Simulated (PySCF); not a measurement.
Vertical excitations of a molecule C₃H₇NOSi from TDDFT-PBE/def2-SVPD (PySCF), as energy in eV (oscillator strength): 5.27 (0.003), 5.83 (0.011), 5.99 (0.019), 6.14 (0.013), 6.21 (0.040), 6.28 (0.005), 6.48 (0.010), 6.89 (0.004), 7.06 (0.036), 7.09 (0.011). Lowest triplet (TDA): 4.79 eV. The structure is a stationary point at B3LYP-D3(BJ)/def2-SVP. Other conformers were not sampled.

Q: Identify the compound among the candidates.
A) C[C@H]1OC=N[SiH2]1
B) O=CC/N=C/[SiH3]
C) N[SiH2]C1=COC1
D) CN[Si@@H]1C=CO1

A: A, C[C@H]1OC=N[SiH2]1
